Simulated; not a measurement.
Computed with an electronic-structure code on PBE0-D4/def2-TZVP structures; ΔE is electronic, products minus reactants. CBS: MP2 limit from def2 TZ/QZ plus the TZ coupled-cluster correction, frozen cores. Functionals use def2-TZVPP. B3LYP here is the variant with VWN-RPA as its local correlation; programs differ in this. HSE06 is defined as in plane-wave codes. One conformer a species, not always the lowest.

`[SiH3]C1=C[SiH2]O1` + `BNCC=C` → `C=CCN[SiH3]` + `BC1=C[SiH2]O1`  (redistribution)

| level | ΔE (kJ/mol) | difference from CCSD(T)/CBS |
| --- | --- | --- |
| LDA (SPW92) | 106.1 | 14.6 |
| PBE-D4 | 99.0 | 7.5 |
| BLYP-D4 | 93.6 | 2.1 |
| r2SCAN-D4 | 93.6 | 2.1 |
| B97M-V | 87.8 | -3.7 |
| PBE0-D4 | 95.6 | 4.1 |
| B3LYP-D4 | 92.0 | 0.5 |
| r2SCANh-D4 | 93.1 | 1.6 |
| r2SCAN0-D4 | 92.2 | 0.7 |
| HSE06-D4 | 95.7 | 4.2 |
| BHLYP-D4 | 87.9 | -3.6 |
| ωB97X-V | 91.8 | 0.3 |
| ωB97M-V | 93.6 | 2.1 |
| B2PLYP | 92.7 | 1.2 |
| PBE-QIDH | 93.3 | 1.8 |
| PBE | 99.6 | 8.1 |
| BLYP | 95.1 | 3.6 |
| PBE0 | 96.0 | 4.5 |
| B3LYP | 92.9 | 1.4 |
| r2SCANh | 93.3 | 1.8 |
| r2SCAN0 | 92.4 | 0.9 |
| HSE06 | 96.1 | 4.6 |
| BHLYP | 88.1 | -3.4 |
| CAM-B3LYP | 94.0 | 2.5 |
| LC-ωPBE | 96.6 | 5.1 |
| RPA@PBE/def2-TZVPP | 90.9 | -0.6 |
| HF/def2-SVP | 90.1 | -1.4 |
| MP2/def2-SVP | 110.0 | 18.5 |
| CCSD/def2-SVP | 108.1 | 16.6 |
| CCSD(T)/def2-SVP | 110.6 | 19.1 |
| HF/def2-TZVPP | 78.2 | -13.3 |
| MP2/def2-TZVPP | 92.8 | 1.3 |
| SCS-MP2/def2-TZVPP | 89.7 | -1.8 |
| CCSD/def2-TZVPP | 90.5 | -1.0 |
| CCSD(T)/def2-TZVPP | 92.7 | 1.2 |
| HF/def2-QZVPP | 77.5 | -14.0 |
| MP2/def2-QZVPP | 91.8 | 0.3 |
| SCS-MP2/def2-QZVPP | 88.9 | -2.6 |
| MP2/CBS(def2) | 91.6 | 0.1 |
| CCSD/CBS(def2) | 89.3 | -2.2 |
| CCSD(T)/CBS | 91.5 | 0 |

Largest T1 diagnostic among the species: 0.014.

From BLYP to BHLYP (50 % exact exchange), in def2-TZVPP and without D4, ΔE moves by −6.9 kJ/mol. At CCSD(T), def2-SVP lies +19.1 kJ/mol from the extrapolated value and def2-TZVPP +1.2 kJ/mol. In def2-TZVPP, CCSD(T) changes the Hartree–Fock value by +14.5 kJ/mol (the triples alone add +2.2 kJ/mol) and MP2 changes it by +14.5 kJ/mol.

CCSD(T)/CBS has its own doubt, a few kJ/mol and more with outer-core shells, so smaller differences from it don't rank the levels.

Wall-clock times of runs on species here (10 to 14 atoms): BLYP-D4/def2-TZVPP single point (4 runs), 1.4 to 2.9 s each; PBE0-D4/def2-TZVPP single point (4 runs), 1.8 to 4.2 s each; B3LYP-D4/def2-TZVPP single point (4 runs), 2.6 to 7.5 s each; wB97X-V/def2-TZVPP single point (4 runs), 4.3 to 11 s each; PBE0-D4/def2-TZVP relaxation (4 runs), 16 to 67 s each; PBE0-D4/def2-TZVP vibrational analysis (4 runs), 84 s to 4.2 min each. They ran on 2 to 4 threads of AMD EPYC 9R45 or Arm Neoverse V1 (where recorded). Some hosts were shared with other jobs. The program was a development build.
